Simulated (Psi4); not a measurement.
H$_{2}$B$_{3}$Cl$_{3}$N$_{3}$, doublet, at a GFN2-xTB geometry, with bond 10-6 at 1.6 times its length.

Psi4 was given this input:
```
memory 2 GB

molecule mol {
0 2
Cl    3.075975   -0.770401   -0.227276
B     1.430843   -0.293692   -0.103885
N     0.961600    0.998372   -0.035859
B    -0.344156    1.421936    0.063361
Cl   -0.878554    3.051854    0.145333
N    -1.333405    0.365860    0.099428
B    -0.959198   -0.995879    0.035769
Cl   -2.158168   -2.240699    0.080480
N     0.412666   -1.321808   -0.065093
H    -2.888164    0.793983    0.215405
H     0.714352   -2.285047   -0.112592
}

set {
  basis cc-pvdz
  reference uks
}

energy('b3lyp')
print_variables()
```

Question: What does this run give for the nuclear repulsion energy, dipole moment, total energy, <S^2>?

Answer: 
| Quantity | Value |
|---|---|
| nuclear repulsion energy | 586.0686 Eh |
| dipole moment | 1.01 D |
| total energy | -1620.8841 Eh |
| <S^2> | 0.758 |

These values belong to the state on which the SCF converged, which isn't shown to be the lowest.
